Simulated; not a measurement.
Species: Er2+. Configuration: [Xe] 4f12. All-electron calculation, Dirac Kohn-Sham, PBE, spin-unpolarised, spherical densities, point nucleus; open shells fill j = l - 1/2 first. Program: a radial shooting solver on a logarithmic mesh with Libxc functionals.

Normalised radial functions P(r) = r R(r) (large component), r in bohr:

```
   r/bohr * 4d5/2, o 5s1/2, + 5p1/2 (the largest magnitude, 1.45, reaches the edge; | marks zero, & curves that meet)
 0.001476                             &o
 0.001952                             & o
 0.002583                             & o
 0.003418                             & o
 0.004522                             &  o
 0.005984                             *+ o
 0.007917                             *+ o
  0.01048                             *+ o
  0.01386                             * +o
  0.01834                             |*o+
  0.02426                             o* +
  0.03211                           o | * +
  0.04248                         o   |   &
  0.05621                        o    |  +  *
  0.07437                         o   |+        *
   0.0984                           + o             *
   0.1302                        +    |    o          *
   0.1723                       +     |      o     *
   0.2279                           + |  o*
   0.3016                   *    o    |    +
    0.399      *            o         |        +
    0.528  *                    o     |    +
   0.6986       *                +    |      o
   0.9243               +*            |                o
    1.223           +            *    |                  o
    1.618              +             *|            o
    2.141                    +        *     o
    2.833                         +   * o
    3.748                            +&
    4.959                             &
```

4d5/2: eigenvalue -176.06 eV, 1 radial node at r = 0.247 bohr, <r> = 0.589 bohr, 90 % of the charge inside 0.886 bohr. 5s1/2: eigenvalue -66.189 eV, 4 radial nodes at r = 0.0246, 0.0976, 0.255, 0.603 bohr, <r> = 1.25 bohr, 90 % of the charge inside 1.81 bohr. 5p1/2: eigenvalue -44.582 eV, 3 radial nodes at r = 0.0828, 0.246, 0.621 bohr, <r> = 1.41 bohr, 90 % of the charge inside 2.08 bohr.

Cost: the calculation behind this took 0.22 s of wall time on one thread (processor not recorded).
